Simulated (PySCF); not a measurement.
Au₂ (SMILES [Au][Au]), singlet, at a GFN2-xTB geometry (such geometries of metal compounds can be far from the true shape) (core potentials on Au).

Here is a job for PySCF.
```python
from pyscf import gto, scf

mol = gto.Mole()
mol.atom = '''
    Au   -0.00000000   -0.00000000   -1.24843889
    Au    0.00000000    0.00000000    1.24843889
'''
mol.basis = 'def2-sv(p)'
mol.ecp = {'Au': 'def2-sv(p)'}
mol.verbose = 4
mol.build()

mf = scf.RHF(mol)
mf.kernel()
```

What does this run give for the HOMO-LUMO gap, number of basis functions, HOMO energy, nuclear repulsion energy, total energy?


```json
{
  "HOMO-LUMO gap": "7.65 eV",
  "number_of_basis_functions": "50",
  "HOMO energy": "-7.88 eV",
  "nuclear_repulsion_energy": "76.5087 Eh",
  "total_energy": "-269.589577 Ha"
}
```
